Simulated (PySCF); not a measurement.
O$_{4}$Ru, singlet, geometry from GFN2-xTB (such geometries of metal compounds can be far from the true shape) (all electrons, no relativity); SVWN5/3-21G (PySCF).

This input is right and runs as meant.

The PySCF input:
```python
from pyscf import gto, scf, dft

mol = gto.M(
    atom='''
Ru   -0.00000000    0.00000000   -0.00000000
O     1.11719637    0.66144806   -0.94159510
O     0.71248096   -0.83185432    1.17159373
O    -0.91933211   -0.98382505   -0.87129751
O    -0.91034522    1.15423131    0.64129888
''',
    basis='3-21g',
    verbose=4,
)

mf = dft.RKS(mol)
mf.xc = 'lda,vwn'
mf.kernel()
```

It converges to -4715.36462 Eh.

Edit:
```diff
 mf.xc = 'lda,vwn'
+mf.max_cycle = 2
 mf.kernel()
```

### Question
What does the program do after this edit?

### Answer
max_cycle is too small for the SCF. The run doesn't converge: `SCF not converged.`.

Edit:
```diff
 ''',
-    basis='3-21g',
+    basis='6-311g**',
 )
```

### Question
What happens when this is run?

### Answer
6-311G** has no functions for one of the elements. The program stops before any SCF cycle: `pyscf.lib.exceptions.BasisNotFoundError: Basis set not found for Ru in 6-311g**`.

Edit:
```diff
 mf.xc = 'lda,vwn'
+mf.max_cycles = 200
+mf.conv_tol = 1e-2
 mf.kernel()
```

### Question
What does the program do after this edit?

### Answer
mf.max_cycles is no attribute (max_cycle is), and conv_tol is loose. The run ends without an error, but with the wrong result: -4715.35733 Eh against -4715.36462 Eh for the correct input (4.58 kcal/mol).
